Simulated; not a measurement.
A set of 12 reactions (redistribution), with CCSD(T)/CBS values in kJ/mol:

| reaction | ΔE |
| --- | --- |
| `[Cl][InH][SeH]` + `CC(C)[NH][Hf]([Cl])([Cl])[Cl]` → `[Cl][Hf]([Cl])([Cl])[SeH]` + `CC(C)[NH][InH][Cl]` | 77.5 |
| `[OH][Zr]([OH])([Cl])[Cl]` + `N[Si](O)(O)[TeH]` → `[NH2][Zr]([OH])([Cl])[Cl]` + `O[Si](O)(O)[TeH]` | 26.3 |
| `[SiH3]B[SiH2]Cl` + `O[SiH](O)S[SiH3]` → `O[SiH](O)S[SiH2]Cl` + `[SiH3]B[SiH3]` | -4.9 |
| `[BH2][GeH2][OH]` + `C=CCN[SiH3]` → `BNCC=C` + `[OH][GeH2][SiH3]` | -134.9 |
| `O[SiH2][CH2][ZnH]` + `BCO[SiH3]` → `[SiH3]O[CH2][ZnH]` + `BC[SiH2]O` | 24.9 |
| `[SiH3]B[SiH2]Cl` + `[CH3][GaH][CH2]F` → `F[CH2][GaH][SiH2]Cl` + `CB[SiH3]` | -35.1 |
| `N[SiH2]C(N)[SiH3]` + `O=C(S)[SeH]` → `N[SiH2]C(=O)[SeH]` + `NC([SiH3])S` | 14.2 |
| `F[CH2][GaH][F]` + `C[SiH](O)S` → `F[CH2][GaH][SH]` + `C[SiH](O)F` | -96.2 |
| `O=C1C[SiH]1O` + `C=N[SiH2]Br` → `O=C1C[SiH2]1` + `C=N[SiH](O)Br` | -24.6 |
| `Cl[SiH](Cl)[O][GeH3]` + `C[Te]C` → `C[Te][GeH3]` + `CO[SiH](Cl)Cl` | 40.7 |
| `[Cl][GeH2][SeH]` + `C[O][Hf]([Cl])([Cl])[Cl]` → `C[O][GeH2][SeH]` + `[Cl][Hf]([Cl])([Cl])[Cl]` | 31.0 |
| `C[CH2][InH][F]` + `OC(=S)N[SiH3]` → `O[C](=S)[InH][F]` + `CCN[SiH3]` | 92.8 |

Isolated molecules relaxed with PBE0-D4/def2-TZVP; ΔE leaves out vibrations. CCSD(T)/CBS is the MP2 limit (def2-TZVPP, def2-QZVPP) plus CCSD(T) − MP2 in def2-TZVPP, frozen cores. DFT in def2-TZVPP. B3LYP here is the variant with VWN-RPA as its local correlation; programs differ in this. def2 core potentials past Kr. For Br, Ga, Ge, Hf, In, Se, Te, Zr outer-core shells are correlated without core-valence functions, which leaves a few kJ/mol of doubt a bond. Scalar relativity is left out up to krypton. Each species was taken in one conformer, which may not be the lowest.

Give the mean, mean absolute and largest difference (level minus CCSD(T)/CBS, kJ/mol) for: PBE-D4, r2SCAN-D4, ωB97X-V, ωB97M-V, r2SCAN, PBE0, B3LYP, HF/def2-TZVPP, MP2/def2-TZVPP, SCS-MP2/def2-TZVPP, CCSD/def2-TZVPP, CCSD(T)/def2-TZVPP, HF/def2-QZVPP, SCS-MP2/def2-QZVPP. (An estimate is asked.)

The calculation gave: 
```json
{"level": "PBE-D4", "mean": "-2.3", "mean absolute": "7.1", "largest": "-18.9"}
{"level": "r2SCAN-D4", "mean": "-0.3", "mean absolute": "3.9", "largest": "-9.7"}
{"level": "ωB97X-V", "mean": "2.4", "mean absolute": "4.1", "largest": "9.5"}
{"level": "ωB97M-V", "mean": "1.3", "mean absolute": "3.8", "largest": "8.9"}
{"level": "r2SCAN", "mean": "-0.5", "mean absolute": "3.8", "largest": "-10.1"}
{"level": "PBE0", "mean": "-0.6", "mean absolute": "5.6", "largest": "-15.7"}
{"level": "B3LYP", "mean": "-0.9", "mean absolute": "5.4", "largest": "-10.0"}
{"level": "HF/def2-TZVPP", "mean": "4.7", "mean absolute": "7.3", "largest": "19.7"}
{"level": "MP2/def2-TZVPP", "mean": "1.8", "mean absolute": "2.0", "largest": "5.2"}
{"level": "SCS-MP2/def2-TZVPP", "mean": "2.3", "mean absolute": "2.6", "largest": "6.1"}
{"level": "CCSD/def2-TZVPP", "mean": "1.5", "mean absolute": "2.0", "largest": "7.2"}
{"level": "CCSD(T)/def2-TZVPP", "mean": "0.4", "mean absolute": "1.6", "largest": "3.9"}
{"level": "HF/def2-QZVPP", "mean": "4.7", "mean absolute": "6.8", "largest": "18.6"}
{"level": "SCS-MP2/def2-QZVPP", "mean": "2.1", "mean absolute": "2.3", "largest": "6.2"}
```

The largest T1 diagnostic in the set is 0.019, for `O[C](=S)[InH][F]` (customary mark 0.02).

CCSD(T)/CBS is a level of theory with its own doubt, and the functionals carry their triple-zeta basis error, so these figures describe this set and don't rank the functionals.

Wall times of runs on species here (5 to 16 atoms): PBE-D4/def2-TZVPP single point (47 runs), 0.8 to 12 s each on 2 to 5 threads, plus one NVIDIA H100 GPU for 3 of the runs; r2SCAN-D4/def2-TZVPP single point (47 runs), 1.3 to 19 s each on 2 to 5 threads, plus one NVIDIA H100 GPU for 3 of the runs; B97M-V/def2-TZVPP single point (36 runs), 4.4 to 28 s each on 2 to 5 threads, plus one NVIDIA H100 GPU for one of the runs; MP2/def2-QZVPP single point (44 runs), 5.5 to 55 s each on 2 to 5 threads, plus one NVIDIA H100 GPU for 8 of the runs; PBE0-D4/def2-TZVP relaxation (47 runs), 7.5 s to 3.3 min each on 2 to 5 threads, plus one NVIDIA H100 GPU for 8 of the runs; PBE0-D4/def2-TZVP vibrational analysis (35 runs), 57 s to 5.2 min each on 2 to 5 threads, plus one NVIDIA H100 GPU for 3 of the runs. They ran on various AMD EPYC, Arm Neoverse and Intel Xeon processors (where recorded). Some hosts and some GPUs were shared with other jobs. The program was a development build.
